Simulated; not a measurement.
Calculated with an electronic-structure code (gas phase, PBE0-D4/def2-TZVP geometries, no zero-point term in ΔE). CCSD(T)/CBS adds triple-zeta CCSD(T) − MP2 to the extrapolated MP2 energy (def2 sets, frozen cores). This one scheme is used for every species. DFT in def2-TZVPP. B3LYP here is the variant with VWN-RPA as its local correlation; programs differ in this. Each species was taken in one conformer, which may not be the lowest.

`CO[SiH](N)F` + `N[SiH2]N` → `N[SiH2]N[SiH](N)F` + CH₃OH  (ligand exchange at the Si–O bond)

```json
{"level": "PBE-D4", "ΔE (kJ/mol)": "25.6", "difference from CCSD(T)/CBS": "-6.0"}
{"level": "r2SCAN-D4", "ΔE (kJ/mol)": "33.0", "difference from CCSD(T)/CBS": "1.4"}
{"level": "PBE0-D4", "ΔE (kJ/mol)": "26.9", "difference from CCSD(T)/CBS": "-4.7"}
{"level": "B3LYP-D4", "ΔE (kJ/mol)": "31.3", "difference from CCSD(T)/CBS": "-0.3"}
{"level": "ωB97X-V", "ΔE (kJ/mol)": "32.9", "difference from CCSD(T)/CBS": "1.3"}
{"level": "ωB97M-V", "ΔE (kJ/mol)": "31.7", "difference from CCSD(T)/CBS": "0.1"}
{"level": "B2PLYP", "ΔE (kJ/mol)": "37.4", "difference from CCSD(T)/CBS": "5.8"}
{"level": "PBE", "ΔE (kJ/mol)": "31.3", "difference from CCSD(T)/CBS": "-0.3"}
{"level": "r2SCAN", "ΔE (kJ/mol)": "34.7", "difference from CCSD(T)/CBS": "3.1"}
{"level": "PBE0", "ΔE (kJ/mol)": "32.1", "difference from CCSD(T)/CBS": "0.5"}
{"level": "B3LYP", "ΔE (kJ/mol)": "40.3", "difference from CCSD(T)/CBS": "8.7"}
{"level": "HF/def2-TZVPP", "ΔE (kJ/mol)": "47.2", "difference from CCSD(T)/CBS": "15.6"}
{"level": "MP2/def2-TZVPP", "ΔE (kJ/mol)": "30.8", "difference from CCSD(T)/CBS": "-0.8"}
{"level": "SCS-MP2/def2-TZVPP", "ΔE (kJ/mol)": "34.1", "difference from CCSD(T)/CBS": "2.5"}
{"level": "CCSD/def2-TZVPP", "ΔE (kJ/mol)": "33.3", "difference from CCSD(T)/CBS": "1.7"}
{"level": "CCSD(T)/def2-TZVPP", "ΔE (kJ/mol)": "30.7", "difference from CCSD(T)/CBS": "-0.9"}
{"level": "HF/def2-QZVPP", "ΔE (kJ/mol)": "48.4", "difference from CCSD(T)/CBS": "16.8"}
{"level": "MP2/def2-QZVPP", "ΔE (kJ/mol)": "31.7", "difference from CCSD(T)/CBS": "0.1"}
{"level": "SCS-MP2/def2-QZVPP", "ΔE (kJ/mol)": "34.9", "difference from CCSD(T)/CBS": "3.3"}
{"level": "HF/CBS(def2)", "ΔE (kJ/mol)": "48.6", "difference from CCSD(T)/CBS": "17.0"}
{"level": "MP2/CBS(def2)", "ΔE (kJ/mol)": "31.7", "difference from CCSD(T)/CBS": "0.1"}
{"level": "CCSD/CBS(def2)", "ΔE (kJ/mol)": "34.3", "difference from CCSD(T)/CBS": "2.7"}
{"level": "CCSD(T)/CBS", "ΔE (kJ/mol)": "31.6", "difference from CCSD(T)/CBS": "0"}
```

Largest T1 diagnostic among the species: 0.011.

In def2-TZVPP, CCSD(T) changes the Hartree–Fock value by −16.5 kJ/mol (the triples alone add −2.6 kJ/mol) and MP2 changes it by −16.4 kJ/mol. The D4 term adds −9.0 kJ/mol with B3LYP and −5.2 kJ/mol with PBE0; it sums over pairs of atoms, weighted by their polarisabilities, and B3LYP, whose exchange is more repulsive, gets the larger term.

CCSD(T)/CBS has its own doubt, a few kJ/mol and more with outer-core shells, so smaller differences from it don't rank the levels.

Wall times of runs on species here (6 to 14 atoms): PBE0-D4/def2-TZVPP single point (4 runs), 1.2 to 2.8 s each on 2 to 4 threads, plus one NVIDIA H100 GPU for one of the runs; B3LYP-D4/def2-TZVPP single point (4 runs), 1.6 to 3.6 s each on 2 to 4 threads, plus one NVIDIA H100 GPU for one of the runs; wB97X-V/def2-TZVPP single point (4 runs), 2.3 to 7 s each on 2 to 4 threads, plus one NVIDIA H100 GPU for one of the runs; wB97M-V/def2-TZVPP single point (4 runs), 3 to 9.1 s each on 2 to 4 threads, plus one NVIDIA H100 GPU for one of the runs; PBE0-D4/def2-TZVP relaxation (4 runs), 6 to 31 s each on 2 to 4 threads, plus one NVIDIA H100 GPU for one of the runs; PBE0-D4/def2-TZVP vibrational analysis (3 runs), 29 to 87 s each on 2 to 4 threads. The processor was AMD EPYC 7R13 (where recorded). Some hosts and some GPUs were shared, and the program was a development build.
